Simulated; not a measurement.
Reaction (ligand exchange at the Si–N bond): `N[SiH2]OCF` + HBr → `FCO[SiH2]Br` + NH₃

Gas-phase electronic energies from the program, PBE0-D4/def2-TZVP geometries. CBS: MP2 limit from def2 TZ/QZ plus the TZ coupled-cluster correction, frozen cores. This one scheme is used for every species. Functionals use def2-TZVPP. B3LYP here is the variant with VWN-RPA as its local correlation; programs differ in this. For Br outer-core shells are correlated without core-valence functions, which leaves a few kJ/mol of doubt a bond. Scalar relativity is left out up to krypton. Each species was taken in one conformer, which may not be the lowest.

| level | ΔE (kcal/mol) |
| --- | --- |
| PBE0 | -9.5 |
| B3LYP | -8.1 |
| HF/def2-QZVPP | -8.4 |
| HF/CBS(def2) | -8.4 |

(1) What does CCSD(T)/CBS give? (An estimate is asked.)

Largest T1 diagnostic among the species: 0.011.

Answers

(1) The calculation gave: -9.7 kcal/mol. The listed levels differ from it by 0.2, 1.6, 1.3, 1.3 kcal/mol.

The D4 term adds −0.7 kcal/mol with B3LYP and −0.4 kcal/mol with PBE0; it sums over pairs of atoms, weighted by their polarisabilities, and B3LYP, whose exchange is more repulsive, gets the larger term.

CCSD(T)/CBS has its own doubt, a few kJ/mol and more with outer-core shells, so smaller differences from it don't rank the levels.

Wall times of runs on species here (2 to 11 atoms): PBE0-D4/def2-TZVPP single point (4 runs), 0.46 to 2.2 s each; CCSD(T)/def2-TZVPP single point (4 runs), 0.89 s to 1.8 min each. They ran on 2 to 4 threads of various AMD EPYC and Intel Xeon processors. The hosts were shared, and the program was a development build.
